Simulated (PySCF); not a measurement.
Positional isomers: azulene boryl. Isolated molecules, 0 K electronic values unless said otherwise. One relaxed conformer stands for each flexible species; it need not be the lowest. Strings in code marks are SMILES. All members: neutral, multiplicity 1. Level: PBE0-D3(BJ)/def2-TZVP // PBE0-D3(BJ)/def2-SVP (PySCF), beside PBE-D3(BJ)/def2-TZVP // PBE0-D3(BJ)/def2-SVP (PySCF) at the same geometries.  Orbital energies are measured against the vacuum level.

| species | HOMO, PBE (eV) | HOMO, PBE0-D3(BJ) (eV) |
|---|---|---|
| `Bc1ccc2cccccc1-2` (H–B–C–C torsion 0°) | -5.45 | -6.19 |
| `Bc1cccc2cccc-2c1` (H–B–C–C torsion 0°) | -5.37 | -6.09 |
| `Bc1ccc2cccc-2cc1` (H–B–C–C torsion 0°) | -5.19 | -5.93 |
| `Bc1cc2cccccc-2c1` (H–B–C–C torsion 0°) | -5.17 | withheld |
| `Bc1ccccc2cccc1-2` (H–B–C–C torsion 0°) | -5.11 | -5.87 |

Question: Fit y = a + b·x, y being the HOMO at the first level, to the 4 complete rows by least squares, with x = the PBE value in eV. Give a, b and the rms residual, and predict the withheld value.

Answer: Means of the 4 rows: x̄ = -5.28, ȳ = -6.02 eV. Σ(x − x̄)² = 0.074 and Σ(x − x̄)(y − ȳ) = 0.0688, so b = 0.930 and a = ȳ − b·x̄ = -1.110 eV. The rms residual is 0.010 eV. At x = -5.17 the line gives -5.92 eV. The run for `Bc1cc2cccccc-2c1` (H–B–C–C torsion 0°) gave -5.92 eV, so the line is off by 0.00 eV, within twice the rms residual.

Codes: PySCF.
